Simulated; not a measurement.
A nudged elastic band was laid between two geometries of AsB2H7N2 (12 atoms, charge 0, multiplicity 1).

Level of theory: RKS PBE-D4/def2-SVP.

- movable images: 9
- climbing image: yes
- spring: 5.0 eV/Å²
- optimiser: quadratic models (default)
- start path: IDPP
- force threshold: 0.05 eV/Å
- iteration limit: 60
- end points: relaxed

First end point:

```xyz
12
Properties=species:S:1:pos:R:3
B -0.264 1.130 1.771
N -0.716 0.729 0.495
B -0.157 -0.290 -0.385
N -0.789 -0.590 -1.607
As 1.484 -1.389 0.238
H 0.716 0.591 2.253
H -0.860 2.006 2.371
H -1.549 1.216 0.142
H -0.420 -1.276 -2.263
H -1.648 -0.140 -1.930
H 1.833 -1.847 -1.195
H 2.448 -0.195 0.145
```

Last end point:

```xyz
12
Properties=species:S:1:pos:R:3
B -0.270 1.123 1.776
N -0.715 0.730 0.495
B -0.155 -0.288 -0.386
N -0.790 -0.591 -1.606
As 1.492 -1.379 0.233
H 0.705 0.579 2.261
H -0.866 1.999 2.377
H -1.543 1.221 0.137
H -1.654 -0.146 -1.925
H -0.423 -1.278 -2.262
H 1.839 -1.841 -1.200
H 2.456 -0.185 0.134
```

Q: What changes between the two ends?

A: No bond is made or broken. The height of N4 over the plane of its neighbours goes from 0.00 to 0.00 Å. The two ends are copies of one structure, up to a mirror image or an exchange of like atoms. The height can change sign by an inversion or by a turn that exchanges like atoms.

Q: What energy profile does the band end with?

A: It converged. The highest image is number 5 of 0 to 10, 78.7 kJ/mol above the ends, which have the same energy within 2 meV. A vibrational analysis at the climbing image gives one clearly imaginary mode, 452i cm⁻¹: a first-order saddle point.

```json
{"image": "0", "path coordinate (Å)": "0.00", "energy (kJ/mol)": "0.0", "height of N4 over the plane of its neighbours (Å)": "0.00"}
{"image": "1", "path coordinate (Å)": "0.39", "energy (kJ/mol)": "5.8", "height of N4 over the plane of its neighbours (Å)": "0.05"}
{"image": "2", "path coordinate (Å)": "0.78", "energy (kJ/mol)": "24.6", "height of N4 over the plane of its neighbours (Å)": "0.16"}
{"image": "3", "path coordinate (Å)": "1.17", "energy (kJ/mol)": "50.2", "height of N4 over the plane of its neighbours (Å)": "0.29"}
{"image": "4", "path coordinate (Å)": "1.56", "energy (kJ/mol)": "71.0", "height of N4 over the plane of its neighbours (Å)": "0.38"}
{"image": "5", "path coordinate (Å)": "1.96", "energy (kJ/mol)": "78.7", "height of N4 over the plane of its neighbours (Å)": "0.42"}
{"image": "6", "path coordinate (Å)": "2.35", "energy (kJ/mol)": "70.8", "height of N4 over the plane of its neighbours (Å)": "0.38"}
{"image": "7", "path coordinate (Å)": "2.75", "energy (kJ/mol)": "50.1", "height of N4 over the plane of its neighbours (Å)": "0.29"}
{"image": "8", "path coordinate (Å)": "3.15", "energy (kJ/mol)": "24.6", "height of N4 over the plane of its neighbours (Å)": "0.16"}
{"image": "9", "path coordinate (Å)": "3.55", "energy (kJ/mol)": "5.7", "height of N4 over the plane of its neighbours (Å)": "0.05"}
{"image": "10", "path coordinate (Å)": "3.95", "energy (kJ/mol)": "0.0", "height of N4 over the plane of its neighbours (Å)": "0.00"}
```

Q: What is the geometry of the highest image?

A: 
```xyz
12
Properties=species:S:1:pos:R:3:forces:R:3
B -0.132 1.331 1.667 0.01 0.01 -0.01
N -0.575 0.932 0.378 -0.01 0.00 0.01
B -0.243 -0.236 -0.397 0.01 0.02 0.01
N -0.980 -0.421 -1.662 0.01 -0.03 0.01
As 1.112 -1.604 0.388 -0.02 -0.01 -0.02
H 0.667 0.635 2.263 0.00 0.00 0.00
H -0.562 2.359 2.156 0.00 0.00 0.00
H -1.277 1.523 -0.090 0.00 0.00 -0.01
H -0.311 -0.475 -2.444 -0.01 0.00 0.00
H -1.429 -1.350 -1.677 -0.01 0.01 -0.01
H 1.518 -2.128 -1.002 0.02 0.01 0.01
H 2.288 -0.620 0.457 0.00 -0.01 -0.01
```

Q: What are the harmonic wavenumbers there?

A: 452i, 113, 146, 190, 260, 294, 364, 425, 512, 595, 664, 729, 865, 874, 937, 963, 988, 1076, 1125, 1198, 1261, 1428, 1513, 2123, 2154, 2511, 2605, 3403, 3439, 3463 cm⁻¹.

Time of the run: 67 s on 2 threads of AMD EPYC 9R45 96-Core Processor (Zen 5), with other jobs on the host, peak memory 0.2 GiB.
